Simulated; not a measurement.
Li III, 1 electrons, occupied as 2p1 (not the ground configuration).

All-electron calculation, scalar-relativistic Kohn-Sham, SCAN, spin-polarised, spherical densities, finite nucleus; open shells are filled with parallel spins first; meta-GGA in the generalised Kohn-Sham scheme; Fermi nuclear charge, rms radius 2.444 fm. Program: a radial shooting solver on a logarithmic mesh with Libxc functionals.

Energy parts (eV):
total: -29.762
kinetic: 29.482
electron-nucleus: -60.084
Hartree: 7.296
exchange-correlation: -6.455

Orbitals (lengths in bohr, moments of r in powers of bohr; <r^-3> diverges for s and p1/2):
orbital  occ.  eigenvalue (eV)  <r^4>  <r^-3>  <r^2>
2p up       1         -25.0266  21.87   1.053  3.432

The highest occupied level is 2p up at -25.027 eV. Spin moment in Bohr magnetons: 1. The electron density at the nucleus is 1.55e-12 e/bohr^3 (large components only).

Empty levels of this run are not shown, since the potential may be unsettled where no density lies.

Cost: the run behind this took 0.03 s of wall time on one thread (processor not recorded).
